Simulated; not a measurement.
Reaction (ligand exchange at a Ga–N bond): `[SiH3]C[NH][GaH2]` + `BO` → `B[O][GaH2]` + `NC[SiH3]`

Calculated with an electronic-structure code (gas phase, PBE0-D4/def2-TZVP geometries, no zero-point term in ΔE). CCSD(T)/CBS adds triple-zeta CCSD(T) − MP2 to the extrapolated MP2 energy (def2 sets, frozen cores). This one scheme is used for every species. Functionals use def2-TZVPP. HSE06 is defined as in plane-wave codes. For Ga outer-core shells are correlated without core-valence functions, which leaves a few kJ/mol of doubt a bond. Scalar relativity is left out up to krypton. One conformer a species, not always the lowest.

```tsv
level	ΔE (kJ/mol)	difference from CCSD(T)/CBS
LDA (SPW92)	9.0	8.0
PBE-D4	2.8	1.8
r2SCANh-D4	-4.5	-5.5
ωB97X-V	-7.9	-8.9
ωB97M-V	-6.1	-7.1
PBE-QIDH	-5.1	-6.1
PBE	-0.9	-1.9
BLYP	-8.3	-9.3
HSE06	-4.7	-5.7
HF/def2-QZVPP	-27.9	-28.9
CCSD(T)/CBS	1.0	0
```

Largest T1 diagnostic among the species: 0.016.

The D4 term adds +6.0 kJ/mol with B3LYP and +3.4 kJ/mol with PBE0; it sums over pairs of atoms, weighted by their polarisabilities, and B3LYP, whose exchange is more repulsive, gets the larger term. From PBE to PBE0 (25 % exact exchange), in def2-TZVPP and without D4, ΔE moves by −3.9 kJ/mol. Leaving LDA and LC-ωPBE aside and taking each functional with its dispersion term where it has one, the values, not all of them listed here, spread over 13.0 kJ/mol, from BHLYP-D4 to revPBE-D4. LDA lies +9.9 kJ/mol from PBE without D4.

CCSD(T)/CBS has its own doubt, a few kJ/mol and more with outer-core shells, so smaller differences from it don't rank the levels.

B3LYP here is the variant with VWN-RPA as its local correlation; programs differ in this.

Wall times of runs on species here (5 to 12 atoms): revPBE-D4/def2-TZVPP single point (4 runs), 0.55 to 2.7 s each; LC-wPBE/def2-TZVPP single point (3 runs), 2 to 3.1 s each; MP2/def2-QZVPP single point (3 runs), 14 to 25 s each; PBE0-D4/def2-TZVP vibrational analysis (4 runs), 13 s to 2.4 min each. They ran on 2 to 4 threads of Arm Neoverse N1 or Arm Neoverse V2 (where recorded). Some hosts were shared, and the program was a development build.
